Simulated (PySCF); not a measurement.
**Mt⁷³⁺: ionisation energy**

Mt⁷³⁺ [Kr] (1S) → Mt⁷⁴⁺ [Ar] 3d10 4s2 4p5 (2P), as a difference of total energies. All numbers are calculated (PySCF 2.14, the spin-free X2C one-electron Hamiltonian (Gaussian nucleus), in an even-tempered Gaussian basis (17 s from 14 bohr⁻², ratio 2.5; 14 p from 18 bohr⁻², ratio 2.5; 7 d from 32 bohr⁻², ratio 2.5; 4 f from 87 bohr⁻², ratio 2.7; 4 g from 130 bohr⁻², ratio 2.7)). Correlated levels: outer shells: [Ne] frozen; virtual orbitals above 40 to 60 times the deepest correlated orbital energy dropped. The calculations carry no spin-orbit coupling.

```csv
method,ionisation energy (eV)
UHF,6057.0
LDA,6058.5
PBE,6057.8
PBE0,6058.1
r2SCAN,6059.1
BLYP,6058.0
r2SCANh,6059.1
MP2 (outer shells),6058.8
SCS-MP2 (outer shells),6058.6
```

A first-order spin-orbit estimate (lowest level to lowest level, LS coupling) adds -218.6 eV.

Breit and QED terms and the two-electron picture change are absent.

For comparison: 5840 ± 90 eV (theoretical estimate listed by NIST; NIST Atomic Spectra Database, ionization energies).
